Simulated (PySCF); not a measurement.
Isomers of C6H12OSi, from PBE0-D3(BJ)/def2-SVP geometry optimisation, gas phase in PySCF. One conformer each, no zero-point energy, no frequencies.

**Question.** Which isomer lies lowest at this level?
A. `[O:1]=[CH:2][C@@H:3]1[CH2:4][CH2:5][CH2:6][SiH2:7][CH2:8]1` with O1–C2–C3–C4 -116°, C2–C3–C4–C5 174°, C3–C4–C5–C6 65°, C4–C5–C6–Si7 -56°, C5–C6–Si7–C8 45°: A = 3059, B = 1095, C = 869.7 MHz, dipole 2.81 D
B. `[CH3:1][CH2:2][O:3][C@H:4]1[CH:5]=[CH:6][CH2:7][SiH2:8]1` with C1–C2–O3–C4 177°, C2–O3–C4–C5 170°: A = 3633, B = 986.1, C = 840.3 MHz, dipole 0.81 D
C. `[CH3:1][CH2:2][O:3][SiH:4]1[CH2:5][CH:6]=[CH:7][CH2:8]1` with C1–C2–O3–Si4 178°, C2–O3–Si4–C5 176°: A = 3695, B = 930.0, C = 868.8 MHz, dipole 0.83 D
D. `[CH2:1]=[CH:2][O:3][SiH2:4][CH:5]1[CH2:6][CH2:7][CH2:8]1` with C1–C2–O3–Si4 -1°, C2–O3–Si4–C5 180°, O3–Si4–C5–C6 164°, Si4–C5–C6–C7 -100°, C5–C6–C7–C8 -16°, C6–C7–C8–C5 16°, Si4–C5–C8–C7 99°: A = 4838, B = 812.3, C = 767.7 MHz, dipole 1.08 D

**Answer.** C. That is `CCO[SiH]1CC=CC1`, 11.7 kcal/mol below the next.

```tsv
SMILES	mapped SMILES	E (Eh)	relative (kcal/mol)	relative (kJ/mol)	dipole (D)
CCO[SiH]1CC=CC1	[CH3:1][CH2:2][O:3][SiH:4]1[CH2:5][CH:6]=[CH:7][CH2:8]1	-599.81444	0.0	0.0	0.83
O=C[C@@H]1CCC[SiH2]C1	[O:1]=[CH:2][C@@H:3]1[CH2:4][CH2:5][CH2:6][SiH2:7][CH2:8]1	-599.79573	11.7	49.1	2.81
C=CO[SiH2]C1CCC1	[CH2:1]=[CH:2][O:3][SiH2:4][CH:5]1[CH2:6][CH2:7][CH2:8]1	-599.76886	28.6	119.7	1.08
CCO[C@H]1C=CC[SiH2]1	[CH3:1][CH2:2][O:3][C@H:4]1[CH:5]=[CH:6][CH2:7][SiH2:8]1	-599.75389	38.0	159.0	0.81
```

As drawn, the lowest has an Si–O bond, which the highest lacks.

Run times: 4 timed runs behind this (PBE0-D3(BJ)/def2-SVP geometry optimisation; inputs of 20 atoms) took 2.1 to 5.7 min of wall time each, on one thread of various Arm Neoverse and Intel Xeon processors. The hosts were shared, so the times are rough.
